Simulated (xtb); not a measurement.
Al$_{2}$Cl$_{4}$F$_{2}$, singlet, at a GFN2-xTB geometry (such geometries of metal compounds can be far from the true shape).

xtb was given this input:
```
$ xtb mol.xyz --gfn 1 --alpb toluene --json

# file mol.xyz
8

Al     1.46419259    -0.01042958     0.00597718
Al    -1.46419259     0.01042958    -0.00597718
F      0.00824385     1.15836067     0.00177834
Cl     2.17412559    -0.01837223     1.88856022
Cl     2.18951229    -0.01271037    -1.87074682
F     -0.00824385    -1.15836067    -0.00177834
Cl    -2.18951229     0.01271037     1.87074682
Cl    -2.17412559     0.01837223    -1.88856022
```

Give the HOMO-LUMO gap at the level GFN1-xTB with ALPB(toluene) in xtb 6.7.1.

5.51 eV

Give the dipole moment at the level GFN1-xTB with ALPB(toluene).

0.00 D

Estimate the total energy that GFN1-xTB with ALPB(toluene) returns for this input.

-30.3766 Eh

Predict the partial charges in atom order from GFN1-xTB with ALPB(toluene).

Al1 0.55, Al2 0.55, F3 -0.35, Cl4 -0.10, Cl5 -0.10, F6 -0.35, Cl7 -0.10, Cl8 -0.10
